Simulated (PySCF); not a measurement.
From one molecule to another.

First species: C2H10O2SSi2.
SMILES: `CO[SiH2]S[Si@H](C)O`

Second species: Vinyl formate, C₃H₄O₂.
SMILES with atom numbers: `[CH2:1]=[CH:2][O:3][CH:4]=[O:5]` (hydrogens: H6, H7 on C1; H8 on C2; H9 on C4)

Levels: CAM-B3LYP/def2-SVPD for dipole moment, HOMO energy, LUMO energy, HOMO–LUMO gap, static isotropic polarisability and electronic spatial extent ⟨r²⟩ about the centre of nuclear charge; TDDFT CAM-B3LYP/def2-SVPD for lowest singlet excitation; TDA CAM-B3LYP/def2-SVPD for lowest triplet excitation (Tamm–Dancoff); GFN2-xTB for rotational constant A and rotational constant C. Geometries: GFN2-xTB. All species are isolated and taken at one optimised geometry, non-relativistic unless stated; the electronic structure was computed with PySCF and density fitting.

The conformers computed, where there is a choice (atom-mapped SMILES and torsion angles):
- `[CH3:1][O:2][SiH2:3][S:4][Si@H:5]([CH3:6])[OH:7]`: C1–O2–Si3–S4 -177°, O2–Si3–S4–Si5 -40°, Si3–S4–Si5–C6 164°, H–O7–Si5–S4 -27°
- `[CH2:1]=[CH:2][O:3][CH:4]=[O:5]`: C1–C2–O3–C4 180°, C2–O3–C4–O5 0°

| property | column X | column Y |
| --- | --- | --- |
| dipole moment | 2.29 D | 1.87 D |
| HOMO energy | -8.57 eV | -9.11 eV |
| LUMO energy | 0.71 eV | 0.32 eV |
| HOMO–LUMO gap | 9.28 eV | 9.43 eV |
| lowest singlet excitation | 6.21 eV | 5.79 eV |
| lowest triplet excitation (Tamm–Dancoff) | 5.84 eV | 4.25 eV |
| static isotropic polarisability | 103.6 au | 45.9 au |
| electronic spatial extent ⟨r²⟩ about the centre of nuclear charge | 1638 bohr² | 435 bohr² |
| rotational constant A | 2.472 GHz | 21.108 GHz |
| rotational constant C | 0.717 GHz | 2.766 GHz |

Which column belongs to which species?

Column X is the first species and column Y the second. The first has 17 atoms and 82 electrons, the second 9 and 38.

How does each property change from the first species to the second?

dipole moment -0.42 D; HOMO energy -0.54 eV; LUMO energy -0.39 eV; HOMO–LUMO gap +0.15 eV; lowest singlet excitation -0.42 eV; lowest triplet excitation (Tamm–Dancoff) -1.59 eV; static isotropic polarisability -57.7 au; electronic spatial extent ⟨r²⟩ about the centre of nuclear charge -1203 bohr²; rotational constant A +18.636 GHz; rotational constant C +2.049 GHz.

On the first: The vertical singlet–triplet gap S1 − T1 is 0.37 eV (TDDFT singlet less Tamm–Dancoff triplet; S1: HOMO→LUMO, weight 0.70; T1: HOMO→LUMO, weight 0.67). No computed singlet falls in the visible range (750 to 380 nm, 1.65 to 3.26 eV); S1 lies 2.95 eV above its blue end.

On the second: The principal polarisabilities are 30.1, 41.3 and 66.3 au; their mean is the isotropic value. The dipole matches unit charges of opposite sign 0.39 Å apart (1 e·Å = 4.8032 D).

Run times: of two timed runs behind this (TDDFT CAM-B3LYP/def2-SVPD; inputs of 9 to 17 atoms), the shorter needed 14 s of wall time and the longer 42 s, on one thread of AMD EPYC 9R45 (where recorded). Some hosts were shared, so the times are rough.
